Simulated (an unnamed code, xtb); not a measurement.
Isomers of C5H5NS in order of energy

5 gas-phase structures of C5H5NS, from a drawn sample of its isomers (lower ones may exist). Each was relaxed with GFN2-xTB; where two conformers were screened, the lower at r2SCAN-D4/def2-SVP//GFN2-xTB is listed:

A. `N#C[C@@H]1C=CSC1`, a singlet
B. `Sc1ccncc1`, a singlet
C. `[S-][n+]1ccccc1`, a singlet
D. `C=Cc1cnsc1`, a singlet
E. `C=Nc1cccs1`, a singlet

**Question.** Make a reasoned guess at their ranking by r2SCAN-D4/def2-SVP//GFN2-xTB single-point energy.

**Answer.** Calculated order at r2SCAN-D4/def2-SVP//GFN2-xTB: B (0.0), C (16.0), E (20.2), D (22.2), A (28.1) kcal/mol.

Energies above the lowest of each column, in kcal/mol; the last columns are at r2SCAN-D4/def2-SVP geometries and were run for some of them only (a dash: not run or not comparable):

```json
{"structure": "B", "GFN2-xTB": "0.0", "HF/STO-3G": "1.6", "r2SCAN-D4/def2-SVP//GFN2-xTB": "0.0", "r2SCAN-D4/def2-SVP": "0.0", "CCSD(T)/def2-SVP + ΔMP2/def2-TZVPP": "0.0"}
{"structure": "C", "GFN2-xTB": "2.1", "HF/STO-3G": "43.8", "r2SCAN-D4/def2-SVP//GFN2-xTB": "16.0", "r2SCAN-D4/def2-SVP": "15.3", "CCSD(T)/def2-SVP + ΔMP2/def2-TZVPP": "17.9"}
{"structure": "E", "GFN2-xTB": "16.7", "HF/STO-3G": "29.2", "r2SCAN-D4/def2-SVP//GFN2-xTB": "20.2", "r2SCAN-D4/def2-SVP": "–", "CCSD(T)/def2-SVP + ΔMP2/def2-TZVPP": "–"}
{"structure": "D", "GFN2-xTB": "17.4", "HF/STO-3G": "26.0", "r2SCAN-D4/def2-SVP//GFN2-xTB": "22.2", "r2SCAN-D4/def2-SVP": "–", "CCSD(T)/def2-SVP + ΔMP2/def2-TZVPP": "–"}
{"structure": "A", "GFN2-xTB": "29.4", "HF/STO-3G": "0.0", "r2SCAN-D4/def2-SVP//GFN2-xTB": "28.1", "r2SCAN-D4/def2-SVP": "–", "CCSD(T)/def2-SVP + ΔMP2/def2-TZVPP": "–"}
```

CCSD(T)/def2-SVP + ΔMP2/def2-TZVPP puts B lowest of those it was run on; HF/STO-3G picks A. Some further structures that were screened fall inside this span and aren't listed. Flexible structures stand in one conformer each, not always the lowest. Frequencies (GFN2-xTB) were run for B, C alone. Large T1 diagnostics make some coupled-cluster values less sure. ΔMP2 is the change of the MP2 energy from the smaller to the larger basis.

Over these structures GFN2-xTB departs from r2SCAN-D4/def2-SVP//GFN2-xTB by 4.1 kcal/mol on average once a common shift is removed. The r2SCAN-D4/def2-SVP//GFN2-xTB energy: about 2.1 s on a shared host (unnamed code, xtb 6.7.1).

Hardware used for the timed runs behind this: 2 threads of Intel Xeon at 2.7 GHz. The machines were shared with other jobs. The unnamed code was a development build.
